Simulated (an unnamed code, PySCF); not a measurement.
C₃H₂O, SMILES C(=O)=C=C. Atoms are numbered in the order given.

```xyz
6

C     -0.0332    -1.8429     0.0000
C      0.3036    -0.5553     0.0000
C     -0.0272     0.7040     0.0000
O     -0.1273     1.8736     0.0000
H      0.7294    -2.6345     0.0000
H     -1.0795    -2.1864     0.0000
```
Charge 0, spin multiplicity 1.

The structure is a stationary point at r2SCAN-D4/def2-SVP.

Two levels are set side by side: PBE-D3(BJ)/def2-SVP (unnamed code) and r2SCAN-D4/def2-SVP (unnamed code). Each level has its own optimised geometry; the coordinates shown are those of the second. Frequencies come from the Hessian of PySCF at each geometry. Differences are taken from unrounded values.

| quantity | r2SCAN-D4 |
|---|---|
| mean bond length (Å) | 1.201 |
| bond C1–C2 (Å) | 1.331 |
| bond C2–C3 (Å) | 1.302 |
| bond C3–O4 (Å) | 1.174 |
| bond C1–H5 (Å) | 1.099 |
| bond C1–H6 (Å) | 1.101 |
| highest harmonic wavenumber (cm⁻¹) | 3163 |
| mean harmonic wavenumber (cm⁻¹) | 1361 |
| zero-point energy (kcal/mol) | 23.35 |

**Question.** What does PBE-D3(BJ) give, and how far is it from r2SCAN-D4? (Estimate from the structure and the level; the computed values follow.)

**Answer.** 
| quantity | PBE-D3(BJ) | PBE-D3(BJ) minus r2SCAN-D4 |
|---|---|---|
| mean bond length (Å) | 1.208 | 0.007 |
| bond C1–C2 (Å) | 1.336 | 0.005 |
| bond C2–C3 (Å) | 1.305 | 0.003 |
| bond C3–O4 (Å) | 1.184 | 0.010 |
| bond C1–H5 (Å) | 1.107 | 0.008 |
| bond C1–H6 (Å) | 1.109 | 0.008 |
| highest harmonic wavenumber (cm⁻¹) | 3083 | -81 |
| mean harmonic wavenumber (cm⁻¹) | 1325 | -36 |
| zero-point energy (kcal/mol) | 22.73 | -0.62 |
